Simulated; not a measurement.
`C[C]1([AlH2])C=C1` + `[CH3][Al]([OH])[F]` → `[CH3][Al]([OH])[AlH2]` + `CC1(F)C=C1`  (formal exchange of groups at the Al–C bond)

Isolated molecules relaxed with PBE0-D4/def2-TZVP; ΔE leaves out vibrations. CCSD(T)/CBS adds triple-zeta CCSD(T) − MP2 to the extrapolated MP2 energy (def2 sets, frozen cores). Functionals use def2-TZVPP. B3LYP here is the variant with VWN-RPA as its local correlation; programs differ in this. One conformer a species, not always the lowest.

(1) Is it downhill or uphill in electronic energy at CCSD(T)/CBS, and by how much? (An estimate is asked.)

(2) What do these levels give: PBE-D4, r2SCAN-D4, PBE0-D4, ωB97X-V, r2SCAN, B3LYP, HF/def2-TZVPP, MP2/def2-TZVPP, SCS-MP2/def2-TZVPP, HF/def2-QZVPP, SCS-MP2/def2-QZVPP, CCSD/CBS(def2)? (Best estimate.)

Largest T1 diagnostic among the species: 0.012.

## Answers

(1) Computed: Uphill: ΔE = +223.2 kJ/mol.

(2) The calculation gave: PBE-D4 191.1, r2SCAN-D4 208.5, PBE0-D4 195.5, ωB97X-V 203.2, r2SCAN 207.6, B3LYP 207.3, HF/def2-TZVPP 204.0, MP2/def2-TZVPP 241.6, SCS-MP2/def2-TZVPP 232.7, HF/def2-QZVPP 206.6, SCS-MP2/def2-QZVPP 236.5, CCSD/CBS(def2) 221.7 kJ/mol.

The D4 term adds +6.1 kJ/mol with B3LYP and +3.1 kJ/mol with PBE0; it sums over pairs of atoms, weighted by their polarisabilities, and B3LYP, whose exchange is more repulsive, gets the larger term. From PBE to PBE0 (25 % exact exchange), in def2-TZVPP and without D4, ΔE moves by +4.9 kJ/mol.

Wall times of runs on species here (8 to 12 atoms): PBE-D4/def2-TZVPP single point (4 runs), 1.6 to 3.6 s each on 2 to 4 threads; r2SCAN-D4/def2-TZVPP single point (4 runs), 2.9 to 7.5 s each on 2 to 4 threads; MP2/def2-QZVPP single point (4 runs), 9.5 to 33 s each on 2 to 4 threads; PBE0-D4/def2-TZVP vibrational analysis (3 runs), 60 s to 3.4 min each on 2 threads. The processor was Arm Neoverse V1 (where recorded). Some hosts were shared, and the program was a development build.
